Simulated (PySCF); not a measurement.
C₃H₉AlCl₂O, neutral, multiplicity 1. Atoms are numbered in the order given.

```xyz
16

Al    -0.5154    -0.3675     0.0000
Cl    -1.2188     0.5612    -1.8102
Cl    -1.2188     0.5612     1.8102
C     -0.2801    -2.3083     0.0000
H      0.2701    -2.6603    -0.8983
H     -1.2622    -2.8257     0.0000
H      0.2701    -2.6603     0.8983
C      2.1415     0.2853     1.2077
O      1.3613     0.3207     0.0000
C      2.1415     0.2853    -1.2077
H      2.8508     1.1378     1.2080
H      1.4273     0.3875     2.0447
H      2.6976    -0.6734     1.2809
H      2.6976    -0.6734    -1.2809
H      2.8508     1.1378    -1.2080
H      1.4273     0.3875    -2.0447
```
Charge 0, spin multiplicity 1.

The structure is a stationary point at PBE-D3(BJ)/def2-SVP.

Calculation: KT2/pcSseg-1 (PySCF).

GIAO shieldings, no solvent; atoms alike by connectivity are averaged. δ = σ(ref) − σ: ³⁵Cl against HCl (σ = 945.4 ppm); ¹³C against TMS (σ = 185.1 ppm); ¹H against TMS (σ = 31.47 ppm); ¹⁷O against H2O (σ = 330.4 ppm), references at their B3LYP-D3(BJ)/def2-TZVP geometries, non-relativistic (without spin–orbit terms, shifts of atoms bonded to Cl or Br come out too high).

Problem. Estimate the chemical shifts. (The exact figures need the calculation; the answer reports its results.)

Solution. 
| nucleus | atoms | count | δ (ppm) |
|---|---|---|---|
| ³⁵Cl | Cl2, Cl3 | 2 | 12.3 |
| ¹³C | C8, C10 | 2 | 66.2 |
| ¹³C | C4 | 1 | -7.8 |
| ¹H | H11, H12, H13, H14, H15, H16 | 6 | 4.30 |
| ¹H | H5, H6, H7 | 3 | -0.07 |
| ¹⁷O | O9 | 1 | 31.8 |
